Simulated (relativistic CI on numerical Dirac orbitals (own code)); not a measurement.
Energy levels of Fl³⁵⁺

These numbers are calculated, not measured: Dirac-Coulomb-Breit CI, separate exchange-only KLI orbitals for each configuration, model QED (radiative potential, 1s self-energy scaled to tabulated hydrogen-like ionisation energies up to Z = 110 and extrapolated), unscaled Slater integrals (own radial code, finite nucleus).

Configuration list (outside the closed core [Kr] 4d10 4f14): 5s2 5p6 5d10 5f, 5s2 5p6 5d10 6s, 5s2 5p6 5d10 5g, 5s2 5p6 5d9 5f2, 5s2 5p6 5d10 6p, 5s2 5p6 5d9 5f 6s, 5s2 5p6 5d9 5f 5g, 5s2 5p6 5d10 6d, 5s2 5p5 5d10 5f2, 5s2 5p6 5d9 5f 6p, 5s2 5p6 5d10 6f, 5s2 5p6 5d10 7s, 5s2 5p5 5d10 5f 5g, 5s2 5p6 5d10 7p, 5s 5p6 5d10 5f2, 5s2 5p6 5d10 6g, 5s2 5p6 5d10 7d, 5s2 5p5 5d10 5f 6s, 5s2 5p6 5d10 8s. Double excitations out of closed p, d and f shells are left out; levels of such configurations are missing from the list, as are those of other unlisted configurations, and high levels can miss mixing partners.

The lowest level is 5s2 5p6 5d10 5f 2F°_5/2, with 100 % of that term; Hund's rules for 5s2 5p6 5d10 5f give 2F° with J = 5/2, in agreement.

| No. | Configuration | Term | J | E (eV) | % | Lifetime (s) | jj configuration (%) |
| --- | --- | --- | --- | --- | --- | --- | --- |
| 1 | 5s2 5p6 5d10 5f | 2F° | 5/2 | 0.000 | 100 |  | 5f5/2 (100) |
| 2 | 5s2 5p6 5d10 5f | 2F° | 7/2 | 10.404 | 100 | 1.47e-04 | 5f7/2 (100) |
| 3 | 5s2 5p6 5d10 6s | 2S | 1/2 | 32.728 | 100 | 9.14e+01 | 6s (100) |
| 4 | 5s2 5p6 5d10 6p | 2P° | 1/2 | 88.564 | 99 | 4.77e-11 | 6p1/2 (99) |
| 5 | 5s2 5p6 5d10 6p | 2P° | 3/2 | 194.838 | 99 | 2.34e-12 | 6p3/2 (99) |
| 6 | 5d9 5f2(3H) | 4F | 5/2 | 206.811 | 39 | 2.75e-09 | 5d5/2^5 5f5/2^2 (97) |
| 7 | 5d9 5f2(3H) | 4F | 3/2 | 206.989 | 86 | 2.45e-09 | 5d5/2^5 5f5/2^2 (91) |
| 8 | 5d9 5f2(3H) | 4G | 7/2 | 208.965 | 35 | 1.11e-09 | 5d5/2^5 5f5/2^2 (93) |
| 9 | 5d9 5f2(3H) | 2K | 13/2 | 210.710 | 44 | 1.67e+01 | 5d5/2^5 5f5/2^2 (99) |
| 10 | 5d9 5f2(3H) | 4H | 9/2 | 211.508 | 32 | 2.97e-09 | 5d5/2^5 5f5/2^2 (97) |
| 11 | 5d9 5f2(3H) | 4G | 5/2 | 211.745 | 25 | 4.61e-09 | 5d5/2^5 5f5/2^2 (93) |
| 12 | 5d9 5f2(3H) | 4I | 11/2 | 212.887 | 32 | 4.56e-03 | 5d5/2^5 5f5/2^2 (98) |
| 13 | 5d9 5f2(3F) | 4D | 3/2 | 213.872 | 37 | 8.23e-10 | 5d5/2^5 5f5/2^2 (91) |
| 14 | 5d9 5f2(3H) | 4G | 7/2 | 214.364 | 35 | 1.78e-08 | 5d5/2^5 5f5/2^2 (93) |
| 15 | 5d9 5f2(3F) | 4P | 1/2 | 215.484 | 57 | 5.65e-08 | 5d5/2^5 5f5/2^2 (89) |
| 16 | 5d9 5f2(3H) | 4F | 7/2 | 216.149 | 37 | 6.02e-09 | 5d5/2^5 5f5/2 5f7/2 (97) |
| 17 | 5d9 5f2(3F) | 2H | 9/2 | 216.352 | 28 | 8.63e-09 | 5d5/2^5 5f5/2^2 (95) |
| 18 | 5d9 5f2(3F) | 4F | 9/2 | 218.157 | 46 | 7.84e-09 | 5d5/2^5 5f5/2 5f7/2 (92) |
| 19 | 5d9 5f2(3H) | 4K | 15/2 | 219.062 | 71 | 1.45e-04 | 5d5/2^5 5f5/2 5f7/2 (100) |
| 20 | 5d9 5f2(3H) | 4F | 5/2 | 219.125 | 42 | 1.43e-10 | 5d5/2^5 5f5/2 5f7/2 (92) |
| 21 | 5d9 5f2(1I) | 2G | 7/2 | 219.730 | 39 | 1.08e-09 | 5d5/2^5 5f5/2 5f7/2 (92) |
| 22 | 5d9 5f2(3F) | 4H | 11/2 | 220.064 | 49 | 1.56e-04 | 5d5/2^5 5f5/2 5f7/2 (97) |
| 23 | 5d9 5f2(3F) | 4H | 13/2 | 220.957 | 42 | 3.25e-04 | 5d5/2^5 5f5/2 5f7/2 (98) |
| 24 | 5d9 5f2(3P) | 4D | 5/2 | 221.012 | 26 | 2.84e-10 | 5d5/2^5 5f5/2^2 (62) |
| 25 | 5d9 5f2(1I) | 2L | 17/2 | 221.741 | 64 | 1.10e-02 | 5d5/2^5 5f5/2 5f7/2 (93) |
| 26 | 5d9 5f2(3F) | 2H | 9/2 | 222.005 | 47 | 9.93e-10 | 5d5/2^5 5f5/2 5f7/2 (96) |
| 27 | 5d9 5f2(3F) | 4D | 5/2 | 222.349 | 36 | 2.67e-09 | 5d5/2^5 5f5/2 5f7/2 (75) |
| 28 | 5d9 5f2(3F) | 2G | 7/2 | 222.385 | 34 | 1.04e-10 | 5d5/2^5 5f5/2 5f7/2 (77) |
| 29 | 5d9 5f2(3H) | 4G | 9/2 | 222.950 | 49 | 4.03e-07 | 5d5/2^5 5f5/2 5f7/2 (95) |
| 30 | 5d9 5f2(1G) | 2D | 3/2 | 222.954 | 62 | 1.67e-09 | 5d5/2^5 5f5/2 5f7/2 (94) |
| 31 | 5d9 5f2(3H) | 4I | 13/2 | 223.010 | 43 | 9.33e-05 | 5d5/2^5 5f5/2 5f7/2 (100) |
| 32 | 5d9 5f2(1G) | 2H | 11/2 | 223.183 | 33 | 1.22e-04 | 5d5/2^5 5f5/2 5f7/2 (99) |
| 33 | 5d9 5f2(3F) | 4D | 1/2 | 223.613 | 44 | 2.08e-07 | 5d5/2^5 5f5/2 5f7/2 (97) |
| 34 | 5s2 5p6 5d10 5g | 2G | 7/2 | 224.669 | 26 | 7.65e-11 | 5d5/2^5 5f5/2 5f7/2 (69) |
| 35 | 5d9 5f2(3F) | 4P | 3/2 | 225.345 | 42 | 1.50e-10 | 5d5/2^5 5f5/2 5f7/2 (95) |
| 36 | 5d9 5f2(3F) | 4H | 11/2 | 225.894 | 55 | 8.02e-05 | 5d5/2^5 5f5/2 5f7/2 (97) |
| 37 | 5d9 5f2(1I) | 2H | 9/2 | 226.623 | 38 | 2.82e-10 | 5d5/2^5 5f5/2 5f7/2 (92) |
| 38 | 5s2 5p6 5d10 5g | 2G | 9/2 | 227.607 | 37 | 6.45e-10 | 5g9/2 (37) |
| 39 | 5d9 5f2(3F) | 2G | 7/2 | 227.824 | 24 | 8.14e-11 | 5d5/2^5 5f5/2 5f7/2 (76) |
| 40 | 5d9 5f2(1I) | 2K | 15/2 | 228.176 | 47 | 6.36e-04 | 5d5/2^5 5f5/2 5f7/2 (81) |
| 41 | 5d9 5f2(1D) | 2D | 5/2 | 228.371 | 35 | 6.11e-11 | 5d5/2^5 5f5/2 5f7/2 (81) |
| 42 | 5d9 5f2(1I) | 2I | 13/2 | 228.971 | 55 | 2.91e-04 | 5d5/2^5 5f5/2 5f7/2 (74) |
| 43 | 5d9 5f2(3H) | 4K | 17/2 | 229.360 | 64 | 9.98e-05 | 5d5/2^5 5f7/2^2 (93) |
| 44 | 5d9 5f2(3P) | 4F | 9/2 | 229.464 | 37 | 2.20e-09 | 5d5/2^5 5f5/2 5f7/2 (70) |
| 45 | 5d9 5f2(1D) | 2F | 7/2 | 229.548 | 38 | 2.73e-09 | 5d5/2^5 5f5/2 5f7/2 (75) |

Energies count from the lowest computed level; ° marks odd parity; lifetimes are radiative, by E1, M1, E2, M2, E3 decay to levels of this space only. Percentages are summed over parent terms; the parents shown are those of the largest component, closed shells are left out there. Filled j subshells are mostly left out of the jj labels.

The mean weight of the leading LS term, summed over parents, in these 45 levels is 49 %, and that of the leading jj configuration (from the same eigenvectors) 90 %, so jj coupling describes them better and the LS labels are nominal.

At this charge transitions that keep the count of f electrons are usually good to a few per cent. Terms inside the open d or f shell come out 10 to 20 % too wide with unscaled integrals. Levels that differ in their count of f electrons can be misplaced by several ten thousand cm⁻¹, since the correlation energy of f electrons is missing or only estimated; rates across such gaps can be off by orders of magnitude.

LS names give the leading component of a level, which can be under half, so a name can repeat, a term be missing and a line seem to break the LS rules.

The run behind this took 3.6 s on one thread of Arm Neoverse N1. The host was shared, so the time is rough.
